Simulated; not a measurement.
Isomers of CH$_{7}$NSSi$_{2}$, relaxed with PBE0-D4/def2-TZVP; electronic energies, one conformer each and not always the lowest. Functionals use def2-TZVPP; CBS adds triple-zeta CCSD(T) − MP2 to the MP2 limit of def2-TZVPP and def2-QZVPP.

(1) Order them by energy at frozen-core CCSD(T)/CBS, lowest first. (Estimate.)
A. `C[Si@@H]1S[Si@@H]1N`
B. `N[SiH]1[SiH2]CS1`
C. `C1N[SiH2]S[SiH2]1`
D. `[SiH3][SiH]1NCS1`
E. `N=C([SiH3])S[SiH3]`

(2) How do r2SCAN-D4, HF/CBS(def2), PBE0-D4, B2PLYP place them (kcal/mol, against `C[Si@@H]1S[Si@@H]1N`)? (Estimate.)

Results:

(1) A (0.0 kcal/mol), C (2.0 kcal/mol), B (18.0 kcal/mol), D (40.7 kcal/mol), E (60.8 kcal/mol).

(2) Computed: 
```json
{"isomer": "`[SiH3][SiH]1NCS1`", "r2SCAN-D4": "43.1", "HF/CBS(def2)": "36.2", "PBE0-D4": "40.5", "B2PLYP": "40.3"}
{"isomer": "`N[SiH]1[SiH2]CS1`", "r2SCAN-D4": "20.3", "HF/CBS(def2)": "17.2", "PBE0-D4": "18.3", "B2PLYP": "18.4"}
{"isomer": "`N=C([SiH3])S[SiH3]`", "r2SCAN-D4": "62.2", "HF/CBS(def2)": "55.4", "PBE0-D4": "64.1", "B2PLYP": "58.3"}
{"isomer": "`C1N[SiH2]S[SiH2]1`", "r2SCAN-D4": "5.0", "HF/CBS(def2)": "-3.4", "PBE0-D4": "3.7", "B2PLYP": "2.3"}
```

Wall-clock times of runs on species here (12 atoms): PBE0-D4/def2-TZVPP single point (5 runs), 3.5 to 4.7 s each; CCSD(T)/def2-TZVPP single point (5 runs), 3 to 4.1 min each. They ran on 4 threads of Arm Neoverse V1 or Arm Neoverse V2. The hosts were shared, so the times are rough. The program was a development build.
